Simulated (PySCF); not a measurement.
A side-by-side comparison of computed properties.

First species: C₅H₃FO.
InChI=1S/C5H3FO/c1-2-5(7)3-4-6/h1,3-4H/b4-3+

Second species: C₅H₃FO.
InChI=1S/C5H3FO/c1-2-3-5(6)4-7/h1H,3H2

Levels: CAM-B3LYP/def2-SVPD for dipole moment, HOMO energy, LUMO energy, HOMO–LUMO gap, static isotropic polarisability and electronic spatial extent ⟨r²⟩ about the centre of nuclear charge; TDDFT CAM-B3LYP/def2-SVPD for lowest singlet excitation; TDA CAM-B3LYP/def2-SVPD for lowest triplet excitation (Tamm–Dancoff); GFN2-xTB for rotational constant A and rotational constant C. Geometries: GFN2-xTB. Each structure is a single optimised conformer of the isolated species, non-relativistic unless stated. Electronic properties by PySCF.

The conformers computed, where there is a choice (atom-mapped SMILES and torsion angles):
- `[CH:1]#[C:2][C:3](=[O:4])/[CH:5]=[CH:6]/[F:7]`: C2–C3–C5–C6 180°
- `[CH:1]#[C:2][CH2:3][C:4]([F:5])=[C:6]=[O:7]`: C2–C3–C4–F5 80°

(1) Which of the two has the higher rotational constant C, and by how much?

(2) Which of the two has the higher T1 energy, and by how much?

(3) Which has the higher rotational constant A?

(4) Which of the two has the higher S1 energy, and by how much?

(5) Which of the two has the higher ⟨r²⟩, and by how much?

(6) Which has the higher LUMO energy?

(7) Which of the two has the higher HOMO–LUMO gap, and by how much?

(8) Which has the higher static isotropic polarisability?

Results:

(1) The second: 1.424 GHz against 1.139 GHz, a difference of 0.285 GHz.

(2) The first: 3.28 eV against 2.15 eV, a difference of 1.13 eV.

(3) The first: 7.061 GHz against 4.334 GHz, a difference of 2.727 GHz.

(4) The first: 3.76 eV against 2.60 eV, a difference of 1.16 eV.

(5) The first: 907 bohr² against 805 bohr², a difference of 102 bohr².

(6) The second: -1.04 eV against -1.50 eV, a difference of 0.46 eV.

(7) The first: 8.19 eV against 7.34 eV, a difference of 0.85 eV.

(8) The first: 63.4 au against 59.9 au, a difference of 3.5 au.

On the first: The principal polarisabilities are 37.9, 56.4 and 95.8 au; their mean is the isotropic value. A dipole of 2.39 D is allowed in Cs, and pure rotational transitions are dipole-allowed.

On the second: In wavenumbers S1 is 21000 cm⁻¹ (1 eV = 8065.54 cm⁻¹). The vertical singlet–triplet gap S1 − T1 is 0.45 eV (TDDFT singlet less Tamm–Dancoff triplet; S1: HOMO→LUMO, weight 0.98; T1: HOMO→LUMO, weight 0.97).

Cost: of two timed runs behind this (TDDFT CAM-B3LYP/def2-SVPD; inputs of 10 atoms), the shorter took 35 s of wall time and the longer 41 s, on one thread of Arm Neoverse N1. The hosts were shared with other jobs.
